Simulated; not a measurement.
Results of a calculation; reference values are marked as such.
Neutral copernicium inside a hard spherical wall (all orbitals vanish at R), configuration held at [Rn] 5f14 6d10 7s2 and not refilled when levels cross. Level of theory: scalar-relativistic Kohn-Sham, LDA (Slater exchange, Perdew-Wang correlation), spin-unpolarised, spherical densities, point nucleus (a radial shooting solver on a logarithmic mesh with Libxc functionals). Eigenvalues in eV, with the zero of energy where the potential of the charges vanishes at infinity; a dash marks a level that is unbound or too diffuse for the functional's potential to be trusted. A positive occupied level is held by the wall or, in an anion where self-interaction has pushed it up, behind a barrier. The pressure on the wall is -dE/dV.

| R (bohr) | E (hartree) | kinetic (hartree) | e(5f) | e(6p) | e(7s) | e(6d) | e(7p, empty) | e(7d, empty) | pressure (GPa) |
|---|---|---|---|---|---|---|---|---|---|
| free | -47047.1913 | 63505.750 | -72.535 | -61.377 | -9.725 | -8.258 | -0.938 | - | 0 |
| 15 | -47047.1913 | 63505.751 | -72.535 | -61.377 | -9.725 | -8.258 | -0.933 | 1.623 | < 0.0001 |
| 10 | -47047.1913 | 63505.751 | -72.533 | -61.376 | -9.723 | -8.256 | -0.833 | 3.196 | 0.000655 |
| 6 | -47047.1789 | 63505.876 | -72.096 | -60.955 | -9.353 | -7.876 | 0.826 | 9.766 | 1.32 |
| 4 | -47046.8330 | 63508.122 | -67.168 | -56.397 | -4.639 | -3.693 | 10.569 | 30.539 | 92.0 |
| 3.5 | -47046.3117 | 63510.935 | -62.625 | -52.362 | 0.355 | 0.246 | 19.362 | 45.763 | 308 |
| 1.5 | -46960.2181 | 63850.089 | 86.610 | 106.69 | 354.73 | 206.00 | 484.58 | 606.02 | 287000 |

Run times: 7 timed runs behind this took 0.14 to 0.17 s of wall time each (median 0.16 s), on one thread (processor not recorded).
